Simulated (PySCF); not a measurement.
B(F)2(Cl)(OH2) (BClF2H2O), SMILES FB(F)Cl.O (of its parts, which are bonded in the computed structure), neutral, multiplicity 1. Atoms are numbered in the order given.

```xyz
7

B      0.2761     0.2178     0.0000
F      0.8043     0.7047     1.1453
F      0.8043     0.7047    -1.1453
Cl    -0.1870    -1.5229     0.0000
O     -1.2716     1.0957     0.0000
H     -1.2527     1.6751    -0.7803
H     -1.2527     1.6751     0.7803
```
Charge 0, spin multiplicity 1.

The structure is a stationary point at B3LYP-D3(BJ)/def2-SVP.

The numbers are results of CAM-B3LYP/def2-TZVP (PySCF), not measurements.

ESP charges are fitted to the potential on shells at 1.4 to 2.0 van der Waals radii. Atomic charges (e):

| atom | ESP fit | IAO | Mulliken |
|---|---|---|---|
| B1 | 0.51 | 0.64 | 0.43 |
| F2 | -0.28 | -0.37 | -0.26 |
| F3 | -0.28 | -0.37 | -0.26 |
| Cl4 | -0.20 | ___ | -0.20 |
| O5 | -0.64 | ___ | -0.45 |
| H6 | 0.45 | ___ | 0.37 |
| H7 | 0.45 | ___ | 0.37 |

Fill in the missing entries. (The exact figures need the calculation; the answer reports its results.)


- Cl4, IAO: -0.18
- O5, IAO: -0.51
- H6, IAO: 0.40
- H7, IAO: 0.40

Give the Mayer and Wiberg (Löwdin basis) orders of the bonds. (An estimate is asked for; the answer gives what the named calculation found.)


| bond | Mayer | Wiberg |
|---|---|---|
| B1–F2 | 1.15 | 2.00 |
| B1–F3 | 1.15 | 2.00 |
| B1–Cl4 | 1.22 | 2.02 |
| B1–O5 | 0.48 | 0.86 |
| O5–H6 | 0.86 | 0.99 |
| O5–H7 | 0.86 | 0.99 |
